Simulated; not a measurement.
```xyz
10

C    -1.114   -1.111    0.053
Si   -0.284    0.543    0.017
C     1.505    0.771    0.087
O     0.797    0.846   -1.208
H    -1.560   -1.301    1.032
H    -0.395   -1.903   -0.166
H    -1.913   -1.153   -0.692
H    -1.190    1.663    0.366
H     1.963    1.717    0.371
H     2.192   -0.072    0.139
```

Charge 0, multiplicity 1.

Problem. List the CAM-B3LYP/def2-TZVPP orbital energies in eV. (An estimate is asked.)

Solution. The calculation gave: Occupied: -1801.26, -522.06, -279.58, -278.75, -145.80, -101.17, -101.12, -101.09, -29.49, -21.69, -19.50, -15.84, -14.36, -13.57, -13.36, -13.13, -11.82, -11.08, -9.37, -8.75. Lowest empty: 1.10, 1.84, 2.46, 2.93, 3.23, 3.58, 3.98, 4.20.
